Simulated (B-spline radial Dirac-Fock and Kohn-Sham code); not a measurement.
# How the binding energies of No⁴⁰⁺ add up

System: nobelium as No⁴⁰⁺, configuration [Kr] 4d10 4f14 5s2; nuclear rms radius 5.8989 fm (A = 259).

Method: Dirac-Fock energy differences between relaxed states, corrected for Breit and QED terms. Computed with a B-spline atomic structure program. Correlation energy is missing from these numbers. Energies are counted from the vacuum level.

All terms are in eV, carry their sign (relaxation lowers the binding energy) and add up to the binding energy; ⟨r⟩ is the mean radius of the orbital in the initial state.

```
  subshell  −ε (Koopmans)  relaxation    Breit  self-energy  vacuum polarisation  binding energy  ⟨r⟩ (bohr)
    K (1s)       151835.1      -94.40  -692.71      -527.45               155.27        150675.9       0.012
   L1 (2s)        30890.8      -48.86   -91.60       -93.23                27.02         30684.1       0.048
L2 (2p1/2)        29929.5      -55.41  -151.89       -13.73                 4.69         29713.2       0.038
L3 (2p3/2)        23431.7      -47.09   -73.77        -8.75                -0.74         23301.4       0.050
   M1 (3s)         9155.4      -21.54   -19.68       -22.01                 6.47          9098.7       0.125
M2 (3p1/2)         8714.1      -23.32   -32.53        -3.88                 1.25          8655.6       0.117
M3 (3p3/2)         7157.2      -19.13   -15.09        -2.49                -0.24          7120.3       0.137
M4 (3d3/2)         6483.8      -22.83   -14.26         1.19                -0.27          6447.6       0.118
M5 (3d5/2)         6190.7      -21.51    -9.74         0.49                -0.25          6159.7       0.124
   N1 (4s)         3470.8       -4.93    -5.53        -6.24                 1.84          3456.0       0.267
N2 (4p1/2)         3262.3       -5.24    -8.87        -1.02                 0.35          3247.5       0.264
N3 (4p3/2)         2820.3       -3.72    -3.86        -0.65                -0.08          2812.0       0.300
N4 (4d3/2)         2497.6       -4.20    -3.30         0.35                -0.09          2490.4       0.292
N5 (4d5/2)         2418.4       -3.77    -2.12         0.16                -0.08          2412.6       0.302
N6 (4f5/2)         1998.2       -4.77    -1.11         0.35                -0.07          1992.6       0.280
N7 (4f7/2)         1975.7       -4.52    -0.55         0.26                -0.07          1970.8       0.285
   O1 (5s)         1695.4       -0.55    -1.95        -2.12                 0.63          1691.4       0.503
```

For the deepest level, K (1s), the Breit terms make up -0.460 % of the binding energy, QED -0.247 % and orbital relaxation -0.063 %.

Going to the tabulated ground configuration of the next ion removes an electron from O1 (5s), computed at 1691.4 eV. NIST lists 1680 ± 80 eV as the ionisation energy of this species (theoretical), -11.41 eV from the computed value, within the stated uncertainty.
